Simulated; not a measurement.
Program: an electronic-structure code.

Input file:

```yaml
crystal:
  periodic: [false, false, false]
  atoms:
    - { symbol: Si, position_ang: [0.009726, -0.068621, -0.05263] }
    - { symbol: H, position_ang: [0.033546, -0.238479, 1.385578] }
    - { symbol: Si, position_ang: [2.147639, 0.052656, -0.758747] }
    - { symbol: H, position_ang: [2.88712, -1.138509, -0.408635] }
    - { symbol: H, position_ang: [2.21209, 0.198423, -2.194758] }
    - { symbol: H, position_ang: [2.832688, 1.183519, -0.175516] }
    - { symbol: Si, position_ang: [-1.107559, 1.83862, -0.497901] }
    - { symbol: H, position_ang: [-2.473267, 1.772762, -0.030551] }
    - { symbol: H, position_ang: [-0.479901, 2.976248, 0.134567] }
    - { symbol: H, position_ang: [-1.146157, 2.097219, -1.91881] }
    - { symbol: Si, position_ang: [-1.043328, -1.857445, -0.933014] }
    - { symbol: H, position_ang: [-2.363921, -2.02206, -0.36898] }
    - { symbol: H, position_ang: [-1.194551, -1.718394, -2.363568] }
    - { symbol: H, position_ang: [-0.304726, -3.075839, -0.689537] }
basis:
  gaussian: { orbitals: STO-3G }
hamiltonian:
  xc: b3lyp
  dispersion: d4
md:
  timestep: 0.5
  n_steps: 25
  ensemble: nvt_nose_hoover
  temperature: 300.0
  initial_velocities: maxwell_boltzmann
  seed: 809519
  dt: 0.5
```

Launched with:

```bash
$ dft run input.yaml --threads 1 --pin off --max-ram 2048MiB --backend cpu --events-out ev --progress --plain --runs-dir out
```

Problem. What does the program answer?

Solution. The input was rejected before any iteration.

```
Error: YAML parse error: error: line 30 column 3: unknown field `dt`, expected one of timestep, n_steps, ensemble, temperature, temperature_schedule, friction, pressure, stress_2d, fix_cell, beads, quantum_up_to, nose_hoover, initial_velocities, initial_site_velocities, seed, constraints, density_extrapolation, masses
  --> <input>:30:3
   |
28 |   initial_velocities: maxwell_boltzmann
29 |   seed: 809519
30 |   dt: 0.5
   |   ^ unknown field `dt`, expected one of timestep, n_steps, ensemble, temperature, temperature_schedule, friction, pressure, stress_2d, fix_cell, beads, quantum_up_to, nose_hoover, initial_velocities, initial_site_velocities, seed, constraints, density_extrapolation, masses
```

Run time: the B3LYP-D4/STO-3G dynamics run behind this (14 atoms in its input) lasted 0.02 s of wall time on one thread of Arm Neoverse V1. The host was shared, so the time is rough. The program was a development build.
